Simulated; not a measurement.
The seaborgium ion Sg2+, 104 electrons, occupied as [Rn] 5f14 6d3.5 7s0.5 (fractional occupations, a model configuration).

Method: scalar-relativistic Kohn-Sham, PBE, spin-polarised, spherical densities, finite nucleus; open shells are filled with parallel spins first (spin-orbit coupling, left out, can overturn this in heavy ions); Fermi nuclear charge, rms radius 5.97 fm (estimated from 0.836 A^(1/3) + 0.57 fm); computed with a radial shooting solver on a logarithmic mesh with Libxc functionals.

Energy parts (eV):
total: -1100796.40
kinetic: 1394532.65
electron-nucleus: -2876160.94
Hartree: 397533.97
exchange-correlation: -16702.07

Orbitals (lengths in bohr, moments of r in powers of bohr; <r^-3> diverges for s and p1/2; r(max) is where P^2 peaks):
| orbital | occ. | eigenvalue (eV) | <r^4> | <r^2> | r(max) | <r^-3> |
|---|---|---|---|---|---|---|
| 1s up | 1 | -165717.7 | 8.798e-08 | 0.0001702 | 0.006076 | - |
| 1s down | 1 | -165717.7 | 8.798e-08 | 0.0001702 | 0.006076 | - |
| 2s up | 1 | -32861.80 | 0.00001112 | 0.002493 | 0.03813 | - |
| 2s down | 1 | -32861.72 | 0.00001112 | 0.002493 | 0.03813 | - |
| 2p up | 3 | -25619.46 | 0.00001216 | 0.002455 | 0.03432 | 89220 |
| 2p down | 3 | -25619.39 | 0.00001216 | 0.002455 | 0.03432 | 89220 |
| 3s up | 1 | -8675.299 | 0.0003926 | 0.01609 | 0.1094 | - |
| 3s down | 1 | -8675.276 | 0.0003926 | 0.01609 | 0.1094 | - |
| 3p up | 3 | -6725.041 | 0.0005380 | 0.01853 | 0.1161 | 22920 |
| 3p down | 3 | -6725.018 | 0.0005379 | 0.01853 | 0.1161 | 22920 |
| 3d up | 5 | -5396.859 | 0.0004271 | 0.01569 | 0.09577 | 2179 |
| 3d down | 5 | -5396.808 | 0.0004271 | 0.01569 | 0.09577 | 2179 |
| 4s up | 1 | -2405.375 | 0.007439 | 0.07227 | 0.2424 | - |
| 4s down | 1 | -2405.311 | 0.007439 | 0.07227 | 0.2424 | - |
| 4p up | 3 | -1772.540 | 0.01138 | 0.08872 | 0.2667 | 6482 |
| 4p down | 3 | -1772.482 | 0.01138 | 0.08872 | 0.2667 | 6482 |
| 4d up | 5 | -1266.360 | 0.01387 | 0.09568 | 0.2692 | 576.2 |
| 4d down | 5 | -1266.289 | 0.01387 | 0.09568 | 0.2692 | 576.2 |
| 4f up | 7 | -774.9019 | 0.01323 | 0.08818 | 0.2283 | 134.5 |
| 4f down | 7 | -774.8370 | 0.01322 | 0.08818 | 0.2283 | 134.5 |
| 5s up | 1 | -595.9010 | 0.1138 | 0.2861 | 0.4875 | - |
| 5s down | 1 | -595.7471 | 0.1138 | 0.2862 | 0.4875 | - |
| 5p up | 3 | -389.1615 | 0.2006 | 0.3767 | 0.5516 | 1761 |
| 5p down | 3 | -389.0331 | 0.2006 | 0.3767 | 0.5517 | 1760 |
| 5d up | 5 | -210.3898 | 0.3663 | 0.4965 | 0.6103 | 134.5 |
| 5d down | 5 | -210.2635 | 0.3650 | 0.4960 | 0.6104 | 134.5 |
| 6s up | 1 | -107.9615 | 2.445 | 1.310 | 0.9989 | - |
| 6s down | 1 | -107.1234 | 2.378 | 1.293 | 0.9966 | - |
| 6p up | 3 | -58.0707 | 6.608 | 2.112 | 1.221 | 289.7 |
| 6p down | 3 | -56.3301 | 6.321 | 2.066 | 1.213 | 299.9 |
| 5f up | 7 | -46.9580 | 1.476 | 0.8888 | 0.7034 | 19.66 |
| 5f down | 7 | -46.5324 | 1.392 | 0.8705 | 0.7028 | 19.88 |
| 7s up | 0.5 | -22.2700 | 88.50 | 7.826 | 2.378 | - |
| 6d up | 3.5 | -20.5586 | 39.89 | 4.914 | 1.700 | 10.85 |
| 7s down | 0 | -19.6209 | 92.69 | 7.981 | 2.397 | - |
| 6d down | 0 | -17.8918 | 40.71 | 4.921 | 1.673 | 11.24 |

The highest occupied level is 6d up at -20.559 eV. Summed over all electrons, <r^2> = 59.55 bohr^2, which gives a Langevin (diamagnetic) susceptibility term of -47.2 x 10^-6 cm^3/mol.

Timing: the calculation behind this took 0.47 s on one thread (processor not recorded).
